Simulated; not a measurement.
Values are calculated unless marked as measured or tabulated.
All-electron atom: Cf21+ in [Xe] 4f14 5d9. Code: a radial shooting solver on a logarithmic mesh with Libxc functionals. Model: scalar-relativistic Kohn-Sham, r2SCAN, spin-polarised, spherical densities, finite nucleus; open shells are filled with parallel spins first (spin-orbit coupling, left out, can overturn this in heavy ions); meta-GGA in the generalised Kohn-Sham scheme; Fermi nuclear charge, rms radius 5.84 fm (estimated from 0.836 A^(1/3) + 0.57 fm).

Radial electron density D(r) = 4 pi r^2 rho(r):

| r (bohr) | D(r) (e/bohr) | spin D(r) |
|---|---|---|
| 0.0006681 | 18.71 | -0.0000550 |
| 0.0008699 | 26.11 | -0.0000759 |
| 0.001142 | 36.30 | -0.000104 |
| 0.001487 | 49.10 | -0.000138 |
| 0.001936 | 64.98 | -0.000178 |
| 0.002521 | 83.63 | -0.000221 |
| 0.003309 | 104.5 | -0.000263 |
| 0.004309 | 123.8 | -0.000290 |
| 0.00561 | 138.5 | -0.000290 |
| 0.007306 | 144.7 | -0.000245 |
| 0.009589 | 140.6 | -0.0000955 |
| 0.01249 | 130.6 | 0.000383 |
| 0.01626 | 126.1 | 0.00210 |
| 0.02117 | 139.6 | 0.00801 |
| 0.02779 | 171.5 | 0.0269 |
| 0.03618 | 195.4 | 0.0736 |
| 0.04712 | 186.1 | 0.166 |
| 0.06135 | 159.4 | 0.292 |
| 0.08053 | 165.0 | 0.355 |
| 0.1049 | 190.6 | 0.214 |
| 0.1365 | 166.0 | 0.00199 |
| 0.1778 | 121.7 | 0.190 |
| 0.2315 | 133.5 | 0.660 |
| 0.3039 | 130.8 | 0.401 |
| 0.3957 | 75.20 | -0.00782 |
| 0.5152 | 46.78 | 1.03 |
| 0.6709 | 38.88 | 2.05 |
| 0.8806 | 17.58 | 1.25 |
| 1.147 | 3.301 | 0.275 |
| 1.493 | 0.2120 | 0.0192 |
| 1.944 | 0.003560 | 0.000329 |

D(r) has 4 maxima, at r = 0.00748, 0.0386, 0.108, 0.265 bohr, and minima at 0.0156, 0.0681, 0.190 bohr, inside which lie 1.82, 10.75, 30.09 electrons.

Timing: the calculation behind this took 0.26 s of wall time on one thread (processor not recorded).
